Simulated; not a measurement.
```yaml
crystal:
  periodic: [false, false, false]
  atoms:
    - {symbol: Ru, position_ang: [-0.148921, 0.165566, -0.729336]}
    - {symbol: C, position_ang: [0.504239, 0.867671, 1.438436]}
    - {symbol: C, position_ang: [1.586057, 1.860506, 1.693158]}
    - {symbol: C, position_ang: [-0.897927, 1.163071, 1.229094]}
    - {symbol: C, position_ang: [-1.609404, -0.054489, 1.118255]}
    - {symbol: C, position_ang: [-0.650868, -1.105891, 1.127432]}
    - {symbol: C, position_ang: [0.640198, -0.534606, 1.381564]}
    - {symbol: H, position_ang: [2.560149, 1.481687, 1.353465]}
    - {symbol: H, position_ang: [1.665817, 2.072917, 2.772101]}
    - {symbol: H, position_ang: [1.387667, 2.813954, 1.183539]}
    - {symbol: H, position_ang: [-1.337019, 2.160872, 1.234648]}
    - {symbol: H, position_ang: [-2.679876, -0.170459, 0.957827]}
    - {symbol: H, position_ang: [-0.872682, -2.171074, 1.076557]}
    - {symbol: H, position_ang: [1.572026, -1.092952, 1.459252]}
    - {symbol: C, position_ang: [1.645370, 0.116206, -1.628424]}
    - {symbol: O, position_ang: [2.262599, 0.447926, -2.546985]}
    - {symbol: C, position_ang: [-1.376852, 0.725326, -2.022311]}
    - {symbol: O, position_ang: [-2.131947, 1.082577, -2.807386]}
    - {symbol: Si, position_ang: [-0.449474, -1.899185, -1.815558]}
    - {symbol: Cl, position_ang: [0.871492, -3.340790, -1.102519]}
    - {symbol: Cl, position_ang: [-2.348062, -2.696565, -1.504907]}
    - {symbol: Cl, position_ang: [-0.192583, -1.892275, -3.867874]}
basis:
  gaussian: {orbitals: def2-TZVP, initial_orbitals: start.molden}
magnetization: {spin_polarized: true, initial_magnetization: 2}
hamiltonian: {xc: pbe0, dispersion: d4}
scf: {omitted_lower_state_checks: [starts]}
output: {orbitals: {seedname: orbitals}}
```

The file start.molden holds the orbitals of an earlier run on this structure, at another level or in another basis.

```sh
$ dft run in.yaml --threads 4 --pin off --events-out ev --progress --plain --max-ram 6963MiB
```

(1) Does this run fit into the memory that it is given?

## Answers

(1) No. It has 540 basis functions, and the program plans for 11 GiB where 7 GiB are given.

Run time: the PBE0-D4/def2-TZVP single point behind this (22 atoms in its input) lasted 20 s of wall time on 4 threads of Arm Neoverse V2. The host was shared with other jobs. The program was a development build.
